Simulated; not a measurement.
All-electron atom: the tellurium ion Te51+ in 1s1.

Method: scalar-relativistic Kohn-Sham, r2SCAN, spin-polarised, spherical densities, finite nucleus; open shells are filled with parallel spins first (spin-orbit coupling, left out, can overturn this in heavy ions); meta-GGA in the generalised Kohn-Sham scheme; Fermi nuclear charge, rms radius 4.7423 fm; computed with a radial shooting solver on a logarithmic mesh with Libxc functionals.

Energy parts (hartree):
total: -1404.55773
kinetic: 1517.98502
electron-nucleus: -2922.49809
Hartree: 17.19736
exchange-correlation: -17.24203

Orbitals (lengths in bohr, moments of r in powers of bohr):
orbital  occ.  eigenvalue (hartree)  <1/r>     <r^2>      <r^4>
1s up       1             -1393.194  56.20  0.001015  2.668e-06
2s up       0             -341.4140  14.01   0.01430  0.0003417
2p up       0             -332.0030  13.46   0.01063  0.0002162

The highest occupied level is 1s up at -37911 eV. Summed over all electrons, <r^2> = 0.001015 bohr^2, which gives a Langevin (diamagnetic) susceptibility term of -0.000804 x 10^-6 cm^3/mol. The electron density at the nucleus is 1.051e+05 e/bohr^3 (large components only). The spin density at the nucleus is 105085 e/bohr^3 (1s 105085). For comparison, the ionisation energy in NIST's Atomic Spectra Database is 38177.7 eV (theoretical). In exact Kohn-Sham theory the highest level is minus the ionisation energy, but local and semilocal functionals leave it too shallow, through self-interaction and a potential that decays too fast; potentials with the right tail come closer.

The calculation behind this took 0.04 s on one thread (processor not recorded).
